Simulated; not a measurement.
A set of 12 reactions (ligand exchange), with CCSD(T)/CBS values in kJ/mol:

```json
{"reaction": "`[CH3][In]([Cl])[I]` + HCl → `[CH3][In]([Cl])[Cl]` + HI", "ΔE": "33.3"}
{"reaction": "`BC(O)[SiH2]C` + `[NH2][GeH3]` → `C[SiH2][NH][GeH3]` + `BCO`", "ΔE": "-58.3"}
{"reaction": "`OB[NH][GaH2]` + `PP` → `P[PH][GaH2]` + `NBO`", "ΔE": "-13.3"}
{"reaction": "`CC(C)[NH][AlH][Cl]` + `CNC` → `C[N](C)[AlH][Cl]` + `CC(C)N`", "ΔE": "0.1"}
{"reaction": "`O/C=N/[SiH3]` + `[CH3][AlH][TeH]` → `[CH3][AlH][Te][SiH3]` + `N=CO`", "ΔE": "-18.4"}
{"reaction": "`[SiH3][O][GeH3]` + `BN[SiH2]C` → `BN([SiH3])[SiH2]C` + `[OH][GeH3]`", "ΔE": "58.7"}
{"reaction": "`CCC[SiH2]S` + `[OH][AlH2]` → `[AlH2][O][SiH2]S` + `CCC`", "ΔE": "-124.1"}
{"reaction": "`BB1CN1` + H₂Se → `B[SeH]` + `B1CN1`", "ΔE": "-95.7"}
{"reaction": "`[OH][InH][NH][SiH3]` + NH₃ → `[NH2][InH][OH]` + `N[SiH3]`", "ΔE": "20.6"}
{"reaction": "`B[C@@H](F)[Si@@H](N)F` + `C=C(S)Cl` → `BSC(=C)Cl` + `N[SiH](F)CF`", "ΔE": "-79.6"}
{"reaction": "`[CH3][Al]([Cl])[BH]S` + `O=C/C=C\\O` → `[CH3][Al-]1([Cl])[O]C=CC=[O+]1` + `BS`", "ΔE": "-284.1"}
{"reaction": "`[SiH3][Se][GeH3]` + `O[Si]1(Cl)CO1` → `[SiH3]O[Si]1(Cl)CO1` + `[GeH3][SeH]`", "ΔE": "-34.3"}
```

Gas-phase electronic energies from the program, PBE0-D4/def2-TZVP geometries. CCSD(T)/CBS is the MP2 limit (def2-TZVPP, def2-QZVPP) plus CCSD(T) − MP2 in def2-TZVPP, frozen cores. This one scheme is used for every species. Double bonds are as drawn, so ΔE can hold a change between cis and trans. DFT in def2-TZVPP. B3LYP here is the variant with VWN-RPA as its local correlation; programs differ in this. def2 core potentials past Kr. For Ga, Ge, I, In, Se, Te outer-core shells are correlated without core-valence functions, which leaves a few kJ/mol of doubt a bond. Scalar relativity is left out up to krypton. Each species was taken in one conformer, which may not be the lowest. Close contacts that the SMILES don't draw, and that count in the energies: O···B 1.68 Å in `BCO`; Ga···O 2.21 Å in `OB[NH][GaH2]`.

Q: Give the mean, mean absolute and largest difference (level minus CCSD(T)/CBS, kJ/mol) for: PBE-D4, r2SCAN-D4, B3LYP-D4, ωB97X-V, ωB97M-V, r2SCAN, PBE0, HF/def2-TZVPP, MP2/def2-TZVPP, CCSD/def2-TZVPP, CCSD(T)/def2-TZVPP, HF/CBS(def2), MP2/CBS(def2), CCSD/CBS(def2). (Estimate.)

A: Computed: 
```
             level  mean  mean absolute  largest
            PBE-D4   3.2            9.7     29.9
         r2SCAN-D4   0.0            3.6      8.0
          B3LYP-D4   0.2            4.7      9.1
           ωB97X-V   0.7            4.0     -8.8
           ωB97M-V   0.6            3.6     -7.8
            r2SCAN   0.2            3.7      7.7
              PBE0   1.9            5.8     17.1
     HF/def2-TZVPP  -1.7           15.9    -40.1
    MP2/def2-TZVPP  -1.5            2.7     -8.0
   CCSD/def2-TZVPP   0.1            4.8     12.2
CCSD(T)/def2-TZVPP   0.1            2.5      8.7
      HF/CBS(def2)  -2.1           16.7    -42.8
     MP2/CBS(def2)  -1.6            3.5      6.6
    CCSD/CBS(def2)   0.0            2.6     -6.1
```

The largest T1 diagnostic in the set is 0.018, for `O=C/C=C\O` (customary mark 0.02).

CCSD(T)/CBS is a level of theory with its own doubt, and the functionals carry their triple-zeta basis error, so these figures describe this set and don't rank the functionals.

Wall-clock times of runs on species here (2 to 15 atoms): PBE0-D4/def2-TZVPP single point (48 runs), 0.2 to 7 s each on 2 to 4 threads, plus one NVIDIA H100 GPU for 4 of the runs; B3LYP-D4/def2-TZVPP single point (48 runs), 0.25 to 16 s each on 2 to 4 threads, plus one NVIDIA H100 GPU for 4 of the runs; B97M-V/def2-TZVPP single point (43 runs), 0.7 to 17 s each on 2 to 4 threads, plus one NVIDIA H100 GPU for 2 of the runs; MP2/def2-QZVPP single point (33 runs), 3.6 to 40 s each on 2 to 4 threads, plus one NVIDIA H100 GPU for 4 of the runs; PBE0-D4/def2-TZVP relaxation (48 runs), 0.65 s to 3 min each on 2 to 4 threads, plus one NVIDIA H100 GPU for 4 of the runs; PBE0-D4/def2-TZVP vibrational analysis (43 runs), 1.5 s to 4.2 min each on 2 to 4 threads, plus one NVIDIA H100 GPU for 2 of the runs. They ran on various AMD EPYC, Arm Neoverse and Intel Xeon processors (where recorded). Some hosts and some GPUs were shared, and the program was a development build.
